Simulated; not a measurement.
Basis sets compared for cis-NiCl2(en)2 (C₄H₁₆Cl₂N₄Ni). Charge 0, multiplicity 3. Geometry r2SCAN-D4/def2-SVP. The program on 2 threads of AMD EPYC 7R13 on a shared host and a share (18 GiB) of an NVIDIA H100 80GB HBM3; times are rough, and most runs start from earlier orbitals.

Cartesian coordinates in Å:
```
C -1.3596 1.4398 1.7988
C -0.5112 2.4615 1.0476
C -0.0674 -2.3653 -1.3486
C 0.3376 -1.2698 -2.3304
Cl 1.0356 -0.6965 2.6620
Cl 2.8714 0.0470 -0.6299
N -1.3537 0.1475 1.0914
N 0.8218 1.8978 0.8668
N 0.6528 -2.1430 -0.0999
N 0.1048 0.0602 -1.7409
Ni 0.6843 -0.1138 0.3559
H -2.1697 0.0421 0.4868
H -1.3362 -0.6098 1.7803
H -2.3785 1.8324 1.9662
H -0.8926 1.2558 2.7801
H -0.9434 2.6540 0.0483
H -0.5195 3.4243 1.5945
H 1.3144 1.7800 1.7583
H 1.4275 2.4214 0.2343
H 1.6637 -2.2752 -0.2094
H 0.3393 -2.7152 0.6845
H 0.1199 -3.3579 -1.8026
H -1.1511 -2.3058 -1.1378
H 1.4235 -1.3439 -2.5039
H -0.1796 -1.4070 -3.2968
H -0.7940 0.4504 -2.0278
H 0.8601 0.6891 -2.0280
```

Single mean-field runs in def2-TZVP are fitted with def2-universal-jkfit. Another isomer (triplet) lies 0.53 eV lower at PBE0-D4/def2-TZVP; other spin states weren't run for this one.

Binding counts from free atoms (C triplet, Cl doublet, N quartet, Ni triplet, H doublet) in the same basis, without a counterpoise term.

| level | functions | energy (Eh) | HOMO (eV) | LUMO (eV) | binding per atom (eV) | wall time |
| --- | --- | --- | --- | --- | --- | --- |
| PBE-D4/def2-SVP | 259 | -2808.1156 | -3.55 | -1.78 | 3.91 | 9.5 s |
| PBE0-D4/def2-SVP | 259 | -2808.2573 | -5.73 | 0.18 | 3.84 | 10 s |

Task: Estimate the rows for PBE-D4/def2-TZVP (with forces), PBE0-D4/def2-TZVP.

Result: 
```
                         level  functions  energy (Eh)  HOMO (eV)  LUMO (eV)  binding per atom (eV)  wall time
PBE-D4/def2-TZVP (with forces)        463   -2809.0730      -4.03      -2.43                   3.84        9 s
             PBE0-D4/def2-TZVP        463   -2809.1908      -6.13      -0.41                   3.77      9.5 s
```
